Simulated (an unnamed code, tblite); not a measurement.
Cost and result up the ladder for Ru3C9Se2O9 (relaxed from a model of Ru3(CO)9Se2, whose bonding it doesn't keep) (23 atoms). The state is a singlet with charge 0. Geometry: PBE-D4/def2-SVP.

```xyz
23

Ru    0.353    0.410   -1.270
C     1.991   -0.057   -2.091
O     3.004   -0.337   -2.580
C     0.461    2.229   -1.772
O     0.538    3.348   -2.066
C    -0.785   -0.158   -2.677
O    -1.394   -0.433   -3.629
Ru    1.334    0.716    1.393
C     1.101    0.312    3.216
O     0.938    0.051    4.334
C     1.654    2.582    1.588
O     1.842    3.720    1.703
C     3.192    0.312    1.282
O     4.320    0.061    1.210
Ru   -1.702   -1.152   -0.010
C    -1.847   -2.818   -0.940
O    -1.926   -3.832   -1.490
C    -3.400   -0.526   -0.630
O    -4.429   -0.141   -0.991
C    -2.299   -1.780    1.645
O    -2.648   -2.157    2.684
Se   -1.069    1.183    0.729
Se    0.771   -1.533    0.362
```

The unnamed code on 2 threads of AMD EPYC 7R13 on a shared host and a share (18 GiB) of an NVIDIA H100 80GB HBM3; xTB runs through tblite. Times are rough, summed over both states, and most runs start from the orbitals of an earlier one. PBE0-D4/def2-TZVP serves as the yardstick here, not as an exact answer. The other state is a doublet.

In the def2 sets Ru takes a core potential; there is no spin–orbit coupling. The xTB rows come from tblite. Single mean-field runs in def2-TZVP are fitted with def2-universal-jkfit.

Raw xTB energies of ions are shifted by several eV.

```tsv
level	functions	vertical IE (eV)	difference from PBE0-D4/def2-TZVP (eV)
GFN2-xTB	117	13.05	4.81
PBE-D4/def2-TZVP	774	8.23	-0.01
GFN1-xTB	117	14.23	5.98
r2SCANh-D4/def2-TZVP (with forces)	774	8.29	0.05
PBE0-D4/def2-TZVP (with forces)	774	8.24	0.00
```

Task: Estimate how long each takes.

Result: PBE-D4/def2-TZVP 13 s; r2SCANh-D4/def2-TZVP (with forces) 19 s; PBE0-D4/def2-TZVP (with forces) 21 s. On shared hardware such times vary by a factor of up to 3.
